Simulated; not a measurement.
Values are calculated unless marked as measured or tabulated.
Task: These are the eigenvalues of the occupied orbitals of an atom or ion with whole-number occupations (hartree). Level of theory: scalar-relativistic Kohn-Sham, BLYP, spin-polarised, spherical densities, finite nucleus; Fermi nuclear charge, rms radius of each element as measured or else 0.836 A^(1/3) + 0.57 fm (a radial shooting solver on a logarithmic mesh with Libxc functionals).

| orbital | eigenvalue |
|---|---|
| 1s down | -4730.763 |
| 1s up | -4730.763 |
| 2s up | -900.0093 |
| 2s down | -900.0070 |
| 2p up | -736.7088 |
| 2p down | -736.7068 |
| 3s up | -231.0082 |
| 3s down | -230.9830 |
| 3p up | -186.1191 |
| 3p down | -186.0926 |
| 3d up | -149.5763 |
| 3d down | -149.5549 |
| 4s up | -60.93293 |
| 4s down | -60.91572 |
| 4p up | -46.28596 |
| 4p down | -46.27146 |
| 4d up | -32.39293 |
| 4d down | -32.37669 |
| 4f up | -17.99775 |
| 4f down | -17.97267 |
| 5s up | -14.45213 |
| 5s down | -14.36997 |
| 5p up | -9.82035 |
| 5p down | -9.71635 |
| 5d up | -5.15900 |
| 5d down | -5.03755 |
| 6s up | -2.63425 |
| 6s down | -2.51776 |
| 6p up | -1.45709 |
| 6p down | -1.36006 |
| 5f up | -0.87759 |
| 7s up | -0.43883 |
| 6d up | -0.42322 |
| 7s down | -0.40449 |

Which element is it, and in what charge state? The configuration may be excited. Open shells, if any, are filled with parallel spins first.

Result: Z = 96, curium, charge +1: Cm+ in [Rn] 5f5 6d2 7s2. The list shows which subshells hold electrons but not how many an open one holds; the 1s level, -4730.8 hartree, gives Z - s = 97.3 by -(Z - s)^2/2, which with screening and relativity narrows Z to a few neighbours, and the depths of the outer levels then fix element, charge and occupations together.

The calculation behind this took 0.5 s of wall time on one thread (processor not recorded).
